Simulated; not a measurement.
Isomers of C₂H₄FNOSi, relaxed with PBE0-D4/def2-TZVP; electronic energies, one conformer each and not always the lowest. Functionals use def2-TZVPP; CBS adds triple-zeta CCSD(T) − MP2 to the MP2 limit of def2-TZVPP and def2-QZVPP.

Problem. Order them by energy at frozen-core CCSD(T)/CBS, lowest first. (Best estimate.)
A. `O[SiH]1C=C(F)N1`
B. `N[Si]1(F)C=CO1`
C. `OC1(F)C=N[SiH2]1`
D. `N#CC(O)(F)[SiH3]`
E. `N#COC(F)[SiH3]`
F. `C[SiH](F)N=C=O`
G. `OC(F)=C=N[SiH3]`
H. `FC1([SiH3])N=CO1`

Solution. F (0.0 kJ/mol), B (47.2 kJ/mol), A (242.9 kJ/mol), D (460.3 kJ/mol), C (467.5 kJ/mol), E (529.7 kJ/mol), G (536.0 kJ/mol), H (541.6 kJ/mol).

Problem. How do MP2/CBS(def2), r2SCAN-D4, ωB97M-V, PBE0-D4 place them (kJ/mol, against `C[SiH](F)N=C=O`)? (An estimate is asked.)

Solution. The program gave:
| isomer | MP2/CBS(def2) | r2SCAN-D4 | ωB97M-V | PBE0-D4 |
| --- | --- | --- | --- | --- |
| `N#CC(O)(F)[SiH3]` | 482.3 | 486.8 | 461.9 | 472.5 |
| `N[Si]1(F)C=CO1` | 52.6 | 70.7 | 53.0 | 60.2 |
| `FC1([SiH3])N=CO1` | 568.2 | 552.4 | 536.3 | 531.4 |
| `O[SiH]1C=C(F)N1` | 250.6 | 254.0 | 241.0 | 236.4 |
| `OC(F)=C=N[SiH3]` | 564.8 | 536.9 | 529.3 | 522.4 |
| `N#COC(F)[SiH3]` | 555.9 | 548.5 | 528.4 | 533.7 |
| `OC1(F)C=N[SiH2]1` | 493.3 | 487.6 | 464.1 | 462.2 |

Wall-clock times of runs on species here (10 atoms): PBE0-D4/def2-TZVPP single point (8 runs), 1.3 to 4.9 s each; CCSD(T)/def2-TZVPP single point (8 runs), 60 s to 4.3 min each. They ran on 4 threads of various AMD EPYC, Arm Neoverse and Intel Xeon processors. The hosts were shared, so the times are rough. The program was a development build.
